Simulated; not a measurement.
Two structures of CH₅BF₂O, closed shell, reached by relaxing down either side of one saddle point (PBE0-D4/def2-TZVP). Energies are electronic, without zero-point energy. Computed with an electronic-structure code (basis: def2-TZVPP and def2-QZVPP); correlated methods freeze the cores. Extrapolation: Hartree–Fock as exp(−7.88 √X), correlation as X^−2.97. First:

```xyz
10
angstrom
B -0.6850 -0.0632 -1.2160
H -0.2552 0.3069 -2.2802
F -1.7402 0.6078 -0.6904
F -0.7369 -1.4150 -1.0233
H 1.3946 0.0144 -0.5027
O 0.5832 0.4135 -0.1688
C 0.4025 0.0829 1.2206
H -0.5202 0.5681 1.5257
H 1.2426 0.4806 1.7883
H 0.3147 -0.9962 1.3468
```

Second:

```
10
angstrom
B -1.1612 0.2026 -0.5049
H 1.2700 -0.3734 -2.1491
F -1.8369 1.0029 -1.3092
F -1.2555 -1.1065 -0.7109
H 1.4154 0.3386 -1.9762
O -0.4275 0.7348 0.4792
C 0.3448 -0.0555 1.3654
H 0.1257 0.2621 2.3853
H 1.4035 0.1132 1.1608
H 0.1220 -1.1188 1.2597
```

**Question.** Which bonds change from the first to the second?

**Answer.** BHF₂ ([F][BH][F]) + CH₄O ([CH3][OH]) → CH₃BF₂O ([CH3][O][B]([F])[F]) + H₂; bonds formed: H2–H5; dative contacts that become bonds: B1–O6; bonds broken: B1–H2, H5–O6.

**Question.** Give the saddle point's structure and its height above each. (To be estimated.)

**Answer.** By the calculation: 1.351 eV above the first and 2.068 eV above the second (CCSD(T) at an estimated basis limit (MP2 extrapolated from triple and quadruple zeta, plus CCSD(T) − MP2 in triple zeta)).
```
10
angstrom
B -0.7091 0.0537 -0.9894
H 0.3603 -0.1597 -1.8640
F -1.5369 0.9412 -1.5490
F -1.2113 -1.1407 -0.6310
H 0.7275 0.2671 -0.9841
O 0.2077 0.6873 0.0577
C 0.4873 -0.0323 1.2572
H -0.3886 -0.0022 1.9055
H 1.3247 0.4605 1.7496
H 0.7385 -1.0749 1.0475
```

No T1 diagnostic of these runs exceeds 0.013.

The step is the kind of ligand exchange by which a precursor binds to a hydroxyl group, or is hydrolysed, in atomic layer deposition of oxides.

Labels in which every atom is bracketed show which atoms are joined, not bond orders.

For scale, one of the runs: CCSD(T)/def2-TZVPP, 225 basis functions, launched by `dft run in.yaml --threads 4 --pin off --events-out ev --progress --plain --max-ram 9574MiB`. Hardware: 4 CPU threads of an Intel Xeon, shared host. Wall time 2.5 min; peak host memory 4.1 GiB.
